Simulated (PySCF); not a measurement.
PBEsol single point of singlet AtH₃ at its PBE0 minimum.

An equivalent PySCF input for this run (the driver started from the density of an earlier step):

```python
from pyscf import gto, scf, dft
mol = gto.M(atom='''
At    -0.000000    -0.000000    -0.010900
H      0.000000     0.000000     1.696009
H      1.923507    -0.000000     0.287519
H     -1.923507     0.000000     0.287519''',
    basis={'At': 'def2-TZVP', 'H': 'def2-TZVP'},
    ecp={'At': 'def2-TZVP'},
    charge=0, spin=0)
mf = dft.RKS(mol, xc='PBEsol')
mf.grids.atom_grid = (75, 302)
aux = {'At': 'def2-universal-JKFIT', 'H': 'def2-universal-JKFIT'}
mf = mf.density_fit(auxbasis=aux)
mf.conv_tol = 1e-08
mf.diis_space = 10
mf.max_cycle = 60
mf.verbose = 4
mf.kernel()
```

Excerpt of the output:

```
init E= -263.894614002779
  HOMO = -0.180390752013187  LUMO = -0.0877908453998275  gap/eV = 2.51977
cycle= 1 E= -263.896496757311  delta_E= -0.00188  |g|= 0.024  |ddm|= 0.247
  HOMO = -0.185286581920225  LUMO = -0.0873605906157069  gap/eV = 2.66470
cycle= 2 E= -263.896507994305  delta_E= -1.12e-05  |g|= 0.0209  |ddm|= 0.0798
  HOMO = -0.183945521604108  LUMO = -0.0882742017190123  gap/eV = 2.60335
cycle= 3 E= -263.896664697084  delta_E= -0.000157  |g|= 0.0117  |ddm|= 0.0472
  HOMO = -0.183677472876763  LUMO = -0.0882494974152559  gap/eV = 2.59673
cycle= 4 E= -263.896688119663  delta_E= -2.34e-05  |g|= 0.00128  |ddm|= 0.0113
  HOMO = -0.183709878256281  LUMO = -0.0881097474262775  gap/eV = 2.60141
cycle= 5 E= -263.896688501021  delta_E= -3.81e-07  |g|= 0.000248  |ddm|= 0.00221
  HOMO = -0.183717442061075  LUMO = -0.0881221558979144  gap/eV = 2.60128
cycle= 6 E= -263.89668851481  delta_E= -1.38e-08  |g|= 1.7e-05  |ddm|= 0.000322
  HOMO = -0.183714476951437  LUMO = -0.0881225225433253  gap/eV = 2.60119
cycle= 7 E= -263.896688514872  delta_E= -6.18e-11  |g|= 7.92e-06  |ddm|= 4.56e-05
  HOMO = -0.18371629703373  LUMO = -0.0881209114885451  gap/eV = 2.60128
Extra cycle  E= -263.896688514855  delta_E= 1.65e-11  |g|= 1.04e-05  |ddm|= 3.78e-05
converged SCF energy = -263.896688514855
```

With an element this heavy the missing spin–orbit coupling can shift these numbers.

This run, together with those of the ionised and electron-attached species (not shown), took 3.3 s on 2 threads of a shared Arm Neoverse V1 host, with 68 basis functions; the process peaked at 0.78 GiB.
